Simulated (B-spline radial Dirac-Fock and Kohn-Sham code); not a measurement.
**Compton profile of Pu⁸³⁺**

System: the Pu⁸³⁺ ion, configuration [Ne] 3s1.

Input of the calculation (task.json; shells as n, l, electrons):

```json
{"items": [{
  "Z": 94,
  "q": 83,
  "cfg": [[1, 0, 2], [2, 0, 2], [2, 1, 6], [3, 0, 1]],
  "A": 244,
  "rrms": 5.8948,
  "do": ["scatter"],
  "s": [0.0, 0.05, 0.1, 0.15, 0.2, 0.25, 0.3, 0.35, 0.4, 0.45, 0.5, 0.6, 0.7, 0.8, 0.9, 1.0, 1.1, 1.2, 1.4, 1.6, 1.8, 2.0, 2.5, 3.0, 3.5, 4.0, 5.0, 6.0],
  "pz": [0, 0.1, 0.14, 0.19, 0.27, 0.38, 0.53, 0.74, 1.0, 1.4, 2.0, 2.8, 3.9, 5.5, 7.7, 11.0, 15.0, 21.0, 29.0, 41.0, 57.0],
  "hv_scatter": [1000, 2000, 5000, 10000, 17479.3, 20000, 200000, 1000000]
}]}
```

Launch: `python xray_run.py task.json out`

These are calculated numbers from a radial atomic solver; the model is the impulse approximation on Dirac-Fock orbitals of the configuration average with a finite nucleus. pz is in atomic units of momentum; subshell profiles are per electron, for a selection of subshells; open shells are spread over both j values by their weights.

| pz | J total | J 2s1/2 | J 2p1/2 | J 3s1/2 |
| --- | --- | --- | --- | --- |
| 0 | 0.1975 | 0.0253 | 0.0122 | 0.0502 |
| 0.74 | 0.1971 | 0.0253 | 0.0122 | 0.0498 |
| 1 | 0.1968 | 0.0252 | 0.0122 | 0.0495 |
| 1.4 | 0.1960 | 0.0252 | 0.0122 | 0.0489 |
| 2 | 0.1945 | 0.0250 | 0.0122 | 0.0477 |
| 2.8 | 0.1917 | 0.0248 | 0.0122 | 0.0454 |
| 3.9 | 0.1866 | 0.0243 | 0.0122 | 0.0413 |
| 5.5 | 0.1773 | 0.0233 | 0.0121 | 0.0342 |
| 7.7 | 0.1631 | 0.0216 | 0.0121 | 0.0239 |
| 11 | 0.1430 | 0.0184 | 0.0120 | 0.0119 |
| 15 | 0.1241 | 0.0141 | 0.0116 | 0.00566 |
| 21 | 0.1009 | 0.00827 | 0.0105 | 0.00465 |
| 29 | 0.07103 | 0.00337 | 0.00826 | 0.00333 |
| 41 | 0.03832 | 0.000917 | 0.00493 | 0.000793 |
| 57 | 0.01830 | 0.000623 | 0.00216 | 0.000168 |

J(0) = 0.1975. The 2p3/2 subshell gives the largest part, 29 %.

Mean momentum ⟨p⟩ by subshell (a.u.): 1s1/2 116, 2s1/2 42.0, 2p1/2 54.1, 2p3/2 43.1, 3s1/2 22.9.
